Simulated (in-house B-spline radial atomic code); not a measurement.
Whole-atom quantities along the 80-electron series, configuration [Xe] 4f14 5d10 5f1 6s1. Computed with a radial B-spline atomic code at the basis-set limit: non-relativistic Hartree-Fock, average of the configuration, point nuclei.

For ions that NIST doesn't list, the configuration is carried over from the isoelectronic series.

This level leaves out relativity, spin-orbit splitting included, which matters for heavy ions.

```json
{"ion": "Cn32+", "Z": "112", "E/Z² (Eh)": "-3.2288", "Σ<r²> (bohr²)": "9.9925", "n(0)/Z³ (bohr⁻³)": "0.7267", "Lamb diamagnetic shielding (ppm)": "14765.7", "repulsion over attraction": "0.13056"}
{"ion": "Fl34+", "Z": "114", "E/Z² (Eh)": "-3.2458", "Σ<r²> (bohr²)": "9.3966", "n(0)/Z³ (bohr⁻³)": "0.72713", "Lamb diamagnetic shielding (ppm)": "15078.6", "repulsion over attraction": "0.12881"}
{"ion": "Mc35+", "Z": "115", "E/Z² (Eh)": "-3.2542", "Σ<r²> (bohr²)": "9.1196", "n(0)/Z³ (bohr⁻³)": "0.72734", "Lamb diamagnetic shielding (ppm)": "15235", "repulsion over attraction": "0.12795"}
{"ion": "Lv36+", "Z": "116", "E/Z² (Eh)": "?", "Σ<r²> (bohr²)": "?", "n(0)/Z³ (bohr⁻³)": "?", "Lamb diamagnetic shielding (ppm)": "?", "repulsion over attraction": "?"}
{"ion": "Ts37+", "Z": "117", "E/Z² (Eh)": "?", "Σ<r²> (bohr²)": "?", "n(0)/Z³ (bohr⁻³)": "?", "Lamb diamagnetic shielding (ppm)": "?", "repulsion over attraction": "?"}
{"ion": "Og38+", "Z": "118", "E/Z² (Eh)": "-3.2786", "Σ<r²> (bohr²)": "8.3619", "n(0)/Z³ (bohr⁻³)": "0.72795", "Lamb diamagnetic shielding (ppm)": "15704.1", "repulsion over attraction": "0.12542"}
```

(1) Fill in the row of Lv36+.

(2) Fill in the row of Ts37+.

(3) With what power of Z does the column «Σ<r²> (bohr²)» change over this range?

## Answers

(1) E/Z² (Eh): -3.2625; Σ<r²> (bohr²): 8.8554; n(0)/Z³ (bohr⁻³): 0.72755; Lamb diamagnetic shielding (ppm): 15391.4; repulsion over attraction: 0.1271.

(2) E/Z² (Eh): -3.2706; Σ<r²> (bohr²): 8.603; n(0)/Z³ (bohr⁻³): 0.72775; Lamb diamagnetic shielding (ppm): 15547.7; repulsion over attraction: 0.12626.

(3) A fit of the logarithm of its size against log Z from Z = 112 to 118 has slope -3.41. Unscreened non-relativistic hydrogenic orbitals would give -2.

Time and hardware: 6 timed runs behind this took 0.08 to 0.14 s of wall time each (median 0.12 s), on one thread (processor not recorded).
